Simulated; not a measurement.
Values are calculated unless marked as measured or tabulated.
Kinetic energies: the exact non-interacting value of the Kohn-Sham orbitals and orbital-free approximations, as 100 (|E| - |E exact|)/|E exact|, negative where the magnitude is too small. Species: Hg+ [Xe] 4f14 5d10 6s1; P11+ [He] 2s2. Level of theory: non-relativistic Kohn-Sham, LDA (Slater exchange, Perdew-Wang correlation), spin-polarised, spherical densities, point nucleus (a radial shooting solver on a logarithmic mesh with Libxc functionals). Every spin shell is full or empty, so the densities are truly spherical. Functionals are evaluated on that one density, not self-consistently.

| functional | Hg+ | P11+ |
|---|---|---|
| exact (hartree) | 18397.8 | 257.146 |
| Thomas-Fermi | -4.62 | -11.01 |
| von Weizsacker | -64.62 | -12.46 |
| TF + vW | +30.76 | +76.53 |
| TF + vW/9 | -0.69 | -1.28 |
| TF + vW/5 | +2.45 | +6.50 |
| LC94 | +0.01 | -1.23 |
| APBEK | +0.04 | -1.20 |
| revAPBEK | +0.17 | -0.45 |
| Perdew 92 | -0.68 | -1.27 |
| Thakkar | -0.79 | -1.06 |
| Pearson | -0.84 | -5.23 |
| LKT | +15.89 | +48.89 |
| PG1 | +12.38 | +41.78 |
| DePristo-Kress | -0.21 | -2.43 |
| Ernzerhof | -0.48 | +0.63 |

Run times: of two timed runs behind this, the shorter needed 0.07 s of wall time and the longer 0.28 s, on one thread (processor not recorded).
